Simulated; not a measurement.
**Correcting a cheap level on Si-containing radicals**

The atomisation energy (no zero-point term) in kJ/mol of 6 Si-containing radicals: x at B3LYP-D4/def2-TZVPP, y at CCSD(T)/CBS estimate. Shapes, held fixed at every level: PBE0-D4/def2-TZVP. Flexible molecules stand in one conformer, not always the lowest. Programs: an electronic-structure code.

| molecule | x (kJ/mol) | y (kJ/mol) |
| --- | --- | --- |
| SiH(NH2)(SiH3) | 2680 | 2664 |
| CH7Si2 (SMILES [SiH2]C[SiH3]) | 3113 | 3108 |
| C2H5OSi (SMILES C=C[SiH2][O]) | 3312 | 3296 |
| Si2H5O3 (SMILES O[SiH]O[SiH2]O) | 3691 | ? |
| Si2N3H8 (SMILES N[SiH]N[SiH2]N) | 4391 | 4364 |
| C2H9Si2 (SMILES C[SiH][SiH2]C) | 4398 | 4389 |

Q: Fit y = c + s·x to the known rows and predict y for Si2H5O3.

A: 
1. Means of the 5 rows: x = 3578.80, y = 3564.2.
2. Σ(Δx)² = 2426751, Σ(Δx·Δy) = 2418427, so the slope is 2418427/2426751 = 0.99657.
3. Intercept: 3564.2 − (0.99657) × 3578.80 = -2.3. The largest residual of the fit is 9.6.
4. Si2H5O3: -2.3 + 0.99657 × 3691 = 3676 kJ/mol.

CCSD(T)/CBS estimate gives 3729 kJ/mol, so the prediction is off by -53 kJ/mol, more than the largest residual. Uncorrected, B3LYP-D4/def2-TZVPP misses Si2H5O3 by -38 kJ/mol, and the other rows by 15 on average. The line makes this one worse. Left out in turn, the other rows are missed by 12 kJ/mol on average, so the withheld one doesn't follow the line. Open shells run unrestricted. The CBS estimate extrapolates MP2 from def2-TZVPP and def2-QZVPP and adds CCSD(T) − MP2 in the triple-zeta set, cores frozen.

Time and hardware: 18 timed runs behind this (inputs of 9 to 13 atoms) took 2.1 s to 9.4 min of wall time each (median 12 s), on 2 to 4 threads of various AMD EPYC, Arm Neoverse and Intel Xeon processors (where recorded), plus one NVIDIA H100 GPU for 8 of the runs. Some hosts and some GPUs were shared, and the program was a development build.
